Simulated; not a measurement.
A nudged elastic band was laid between two geometries of C$_{2}$H$_{7}$AlF$_{2}$O (13 atoms, charge 0, multiplicity 1).

All numbers below come from an electronic-structure code, RKS B3LYP-D4/STO-3G.

| Quantity | Value |
| --- | --- |
| movable images | 5 |
| climbing image | yes |
| spring | 5.0 eV/Å² |
| optimiser | quadratic models (default) |
| start path | through a guess of the saddle point |
| force threshold | 0.03 eV/Å |
| iteration limit | 60 |
| end points | relaxed |

First end point:

```xyz
13
Properties=species:S:1:pos:R:3
Al -0.697 -0.374 0.121
O 0.907 0.569 0.228
C 0.884 1.910 -0.373
C -0.500 -2.249 -0.159
F -1.777 0.573 -0.658
H 0.448 0.617 1.323
F -0.563 0.140 1.799
H -0.145 2.330 -0.428
H 1.525 2.601 0.210
H 1.285 1.852 -1.405
H -0.400 -2.800 0.785
H -1.358 -2.683 -0.689
H 0.391 -2.485 -0.755
```

Last end point:

```xyz
13
Properties=species:S:1:pos:R:3
Al -0.616 -0.360 0.148
O 1.009 0.558 0.259
C 0.850 1.883 -0.382
C -0.547 -2.236 -0.164
F -1.580 0.695 -0.664
H 0.546 0.621 1.338
F -0.491 0.156 1.818
H -0.214 1.969 -0.727
H 1.098 2.697 0.326
H 1.534 1.946 -1.251
H -0.272 -2.797 0.739
H -1.509 -2.638 -0.506
H 0.193 -2.494 -0.933
```

Task: Which bonds break or form, and what moves?

Result: No bond is made or broken.

Task: What energy profile does the band end with?

Result: The run converged. The highest image is number 0 of 0 to 6, 0.0 kJ/mol above the first end and 0.6 kJ/mol above the last; the last end lies 0.6 kJ/mol below the first. The highest image is an end point: on this band no image between the ends rises above it. A vibrational analysis next to that end finds imaginary modes (44i cm⁻¹), so it isn't a minimum. Inner images lie up to 0.002 eV below the lower end, so the ends aren't the lowest states on this path. Limits of this set-up: minimal basis.

```csv
image,path coordinate (Å),energy (kJ/mol)
0,0.00,0.0
1,0.05,0.0
2,0.32,-0.2
3,0.59,-0.4
4,0.87,-0.6
5,1.14,-0.8
6,1.42,-0.6
```

Run time: 4 min on 1 thread of Arm Neoverse V1 (shared host), peak memory 0.12 GiB.
